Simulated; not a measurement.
Match the barriers

Saddle point of CH₅BFNS, closed shell (CH₅BFNS ([CH3][NH][B]([F])[SH]) → CH₅N ([CH3][NH2]) + BSF (still joined by a long B–N bond); bonds formed: N2–H5; bonds broken: S4–H5; bonds weakened to dative contacts: B1–N2), PBE0-D4/def2-TZVP structure:

| atom | x (Å) | y (Å) | z (Å) |
| --- | --- | --- | --- |
| B1 | -0.6244 | 0.1644 | 1.2059 |
| N2 | 0.5052 | 0.0286 | 0.1836 |
| C3 | 0.1616 | -0.4362 | -1.1592 |
| S4 | -0.6388 | 1.8518 | 1.6710 |
| H5 | 0.4388 | 1.3507 | 0.5583 |
| F6 | -1.3676 | -0.8831 | 1.5260 |
| H7 | 1.3248 | -0.4482 | 0.5472 |
| H8 | -0.2059 | -1.4663 | -1.1557 |
| H9 | 1.0295 | -0.3692 | -1.8159 |
| H10 | -0.6232 | 0.2076 | -1.5611 |

Computed with an electronic-structure code (basis: def2-TZVPP, with def2-QZVPP for the basis limit); correlated methods freeze the cores. Extrapolation: Hartree–Fock as exp(−7.88 √X), correlation as X^−2.97. Four methods, as single points on the PBE0-D4 structures, gave these electronic barriers from the start structure: 147.8, 162.0, 178.2, 234.5 kJ/mol.

**Question.** The methods were, in alphabetical order, CCSD(T), HF, PBE-D4, r2SCAN-D4. Which gave which? (Judge from chemistry; the calculation decides.)

**Answer.** The calculation gives: PBE-D4 147.8; r2SCAN-D4 162.0; CCSD(T) 178.2; HF 234.5 kJ/mol. For comparison, CCSD(T) at an estimated basis limit (MP2 extrapolated from triple and quadruple zeta, plus CCSD(T) − MP2 in triple zeta) gives 176.8 kJ/mol.

No T1 diagnostic of these runs exceeds 0.015.

Labels in which every atom is bracketed show which atoms are joined, not bond orders.

For scale, one of the runs: CCSD(T)/def2-TZVPP, 236 basis functions, launched by `dft run in.yaml --threads 4 --pin off --events-out ev --progress --plain --max-ram 9574MiB`. Hardware: 4 CPU threads of an Intel Xeon, shared host. Wall time 2.2 min; peak host memory 4.5 GiB.
